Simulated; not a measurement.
The mendelevium ion Md1.5+, 99.5 electrons, occupied as [Rn] 5f12 7p1.5 (fractional occupations, a model configuration).

Calculated with a radial shooting solver on a logarithmic mesh with Libxc functionals: scalar-relativistic Kohn-Sham, BLYP, spin-unpolarised, spherical densities, point nucleus.

Energy parts (hartree):
total: -35654.4520
kinetic: 44096.4742
electron-nucleus: -92200.0821
Hartree: 13011.2660
exchange-correlation: -562.1101

Orbitals (lengths in bohr, moments of r in powers of bohr; r(max) is where P^2 peaks):
orbital  occ.  eigenvalue (hartree)    r(max)      <r>      <r^2>
1s          2             -5392.029  0.006740  0.01176  0.0001975
2s          2             -1046.748   0.04142  0.04938   0.002916
2p          6             -834.8569   0.03660  0.04751   0.002774
3s          2             -272.3583    0.1182   0.1278    0.01875
3p          6             -214.8595    0.1237   0.1346    0.02105
3d         10             -172.6045    0.1016   0.1231    0.01770
4s          2             -73.48669    0.2622   0.2743    0.08492
4p          6             -54.81578    0.2855   0.3003     0.1023
4d         10             -38.71567    0.2879   0.3102     0.1106
4f         14             -22.53680    0.2458   0.2995     0.1041
5s          2             -17.49746    0.5322   0.5549     0.3442
5p          6             -11.49367    0.5980   0.6316     0.4477
5d         10              -5.94841    0.6656   0.7279     0.6016
5f         12              -0.91180    0.7995    1.038      1.310
6s          2              -2.97845     1.111    1.214      1.646
6p          6              -1.58192     1.356    1.537      2.659
7p        1.5              -0.36060     3.698    4.120      18.95

The highest occupied level is 7p at -9.812 eV. The density falls to 0.001 e/bohr^3 at r = 4.98 bohr.

The run behind this needed 0.2 s (wall time) on one thread (processor not recorded).
